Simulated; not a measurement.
Molecular dynamics of H₁₀OSi₃

input.yaml

```yaml
crystal:
  periodic: [false, false, false]
  atoms:
    - { symbol: Si, position_ang: [-0.1327, -0.8275, 0.3905] }
    - { symbol: Si, position_ang: [-0.1461, 1.5869, 1.3498] }
    - { symbol: H, position_ang: [-1.4234, -0.9272, 1.1423] }
    - { symbol: H, position_ang: [0.5814, -1.8924, 1.1051] }
    - { symbol: Si, position_ang: [-0.7259, -0.9796, -1.8277] }
    - { symbol: H, position_ang: [1.2913, 0.7201, 0.5208] }
    - { symbol: O, position_ang: [1.7384, -0.2032, -0.2409] }
    - { symbol: H, position_ang: [0.7254, 2.7714, 1.4637] }
    - { symbol: H, position_ang: [-0.5525, 1.3281, 2.7306] }
    - { symbol: H, position_ang: [-1.3256, 2.0848, 0.6403] }
    - { symbol: H, position_ang: [-0.677, 0.3165, -2.5126] }
    - { symbol: H, position_ang: [-2.0935, -1.4826, -1.99] }
    - { symbol: H, position_ang: [0.1316, -1.8888, -2.5928] }
    - { symbol: H, position_ang: [2.6088, -0.6066, -0.1792] }
magnetization:
  spin_polarized: true
basis:
  gaussian: { orbitals: STO-3G }
hamiltonian:
  xc: pbe
  dispersion: d4
md:
  timestep: 0.5
  n_steps: 150
  ensemble: nve
  temperature: 300.0
  initial_velocities: maxwell_boltzmann
  seed: 247952
```

Launched with:

```bash
$ dft run input.yaml --threads 1 --pin off --max-ram 2048MiB --backend cpu --events-out ev --progress --plain --runs-dir out
```

It starts from a rough guess of a transition structure, not a stationary point.

Output, in part (step lines, the closing report, with atoms numbered from 0):

```
md step     0: t =     0.00 fs  T =   300.0 K  F+E_penalty+E_count = -25521.17449118 eV  E_kin = 0.465336 eV  conserved = -25520.70915518 eV  (25 SCF iters)
md step     1: t =     0.50 fs  T =   318.4 K  F+E_penalty+E_count = -25521.20334294 eV  E_kin = 0.493924 eV  conserved = -25520.70941920 eV  (29 SCF iters)
[... lines left out ...]
Total energy: -25522.08752270 eV, -937.9194169668 hartree
Atom 0 at    -0.782919    -0.861499     0.570916 Å, force     0.114606     3.442118     1.302803 eV/Å
Atom 1 at    -0.262919     1.458771     1.359176 Å, force     0.673609    -3.212055    -2.595824 eV/Å
Atom 2 at    -2.154401    -0.966861     1.010374 Å, force    -0.412510    -0.216453    -0.067717 eV/Å
Atom 3 at    -0.104692    -1.866249     1.337198 Å, force     0.503448    -0.522644    -0.025321 eV/Å
Atom 4 at    -0.618880    -0.939862    -1.658796 Å, force     1.122864    -0.406011    -0.530715 eV/Å
Atom 5 at     3.730564     0.518073    -0.566195 Å, force    -2.851212    -2.845528    -0.525817 eV/Å
Atom 6 at     2.714310     0.063215    -0.756387 Å, force     0.691825     9.613821     0.141813 eV/Å
Atom 7 at     0.726906     2.087446     0.432793 Å, force    -0.332136    -0.348658     0.856083 eV/Å
Atom 8 at     0.119543     1.530498     2.748852 Å, force    -0.082307     0.278579     0.293100 eV/Å
Atom 9 at    -1.495994     2.045034     0.970743 Å, force    -0.859343     0.839016     0.414375 eV/Å
Atom 10 at    -0.270222     0.354248    -2.213265 Å, force    -0.104510     0.199598     0.084254 eV/Å
Atom 11 at    -1.688976    -1.452472    -2.491409 Å, force    -0.372270    -0.101869     0.256016 eV/Å
Atom 12 at     0.540541    -1.782530    -1.970385 Å, force    -0.195121     0.072552    -0.000462 eV/Å
Atom 13 at     2.763043    -0.862424    -0.742736 Å, force     2.103058    -6.792466     0.397412 eV/Å
Dipole moment:     0.269757    -0.154841     0.142370 e Å
```

The steps, from the saved trajectory:

```
time (fs)  T (K)  potential energy less start (eV)  conserved less start (meV/atom)
      0.0    300                             0.000                             0.00
      2.5    588                            -0.453                            -0.46
      5.0    566                            -0.412                             0.02
      7.5    837                            -0.846                            -0.95
     10.0    428                            -0.198                             0.06
     12.5    934                            -0.992                            -0.64
     15.0    834                            -0.825                             0.25
     17.5   1232                            -1.460                            -0.99
     20.0    915                            -0.957                            -0.17
     22.5   1174                            -1.364                            -0.57
     25.0   1367                            -1.663                            -0.59
     27.5   1102                            -1.246                            -0.07
     30.0   1101                            -1.249                            -0.47
     32.5   1109                            -1.264                            -0.65
     35.0   1083                            -1.226                            -0.84
     37.5    632                            -0.512                             0.28
     40.0    926                            -0.980                            -0.61
     42.5    962                            -1.026                             0.01
     45.0   1353                            -1.646                            -0.94
     47.5   1097                            -1.236                             0.05
     50.0   1598                            -2.024                            -0.74
     52.5   1303                            -1.556                             0.01
     55.0   1258                            -1.498                            -0.86
     57.5   1132                            -1.299                            -0.61
     60.0   1133                            -1.296                            -0.30
     62.5   1086                            -1.226                            -0.46
     65.0    963                            -1.034                            -0.38
     67.5   1250                            -1.485                            -0.89
     70.0   1040                            -1.150                            -0.10
     72.5   1049                            -1.168                            -0.52
     75.0    890                            -0.913                             0.17
```

All steps were run. The conserved energy stayed within 1.2 meV per atom of its start (net change 0.17 meV per atom), so the integration is sound. The system heated up, since it started high on the potential surface and ran downhill. A run of 0.075 ps of so small a system gives no equilibrium averages. The orbitals stay closed-shell, which can raise the energy where a bond breaks towards radicals; this wasn't checked here. Limits of this set-up: minimal basis.

The step under study would form Si1–O7, Si2–H6 and break Si1–Si2, H6–O7. These pairs go: Si1–O7 2.07 → 3.85 Å, Si2–H6 1.87 → 4.53 Å, Si1–Si2 2.60 → 2.51 Å, H6–O7 1.28 → 1.13 Å. In the last frame they stand as before the step (other bonds may differ from the relaxed reactants and products). It ends as H2O + H8Si3. Pairs count as bonded within 1.25 times the sum of covalent radii (0.12 Å more for H–H).

Last frame:

```xyz
14
Properties=species:S:1:pos:R:3
Si -0.783 -0.862 0.571
Si -0.263 1.459 1.359
H -2.154 -0.967 1.010
H -0.105 -1.866 1.337
Si -0.619 -0.940 -1.659
H 3.731 0.518 -0.566
O 2.714 0.063 -0.756
H 0.727 2.087 0.433
H 0.119 1.530 2.749
H -1.496 2.045 0.971
H -0.270 0.354 -2.213
H -1.689 -1.452 -2.491
H 0.540 -1.782 -1.970
H 2.763 -0.862 -0.743
```

Time of the run: 8.6 min on 1 CPU thread of a shared host.
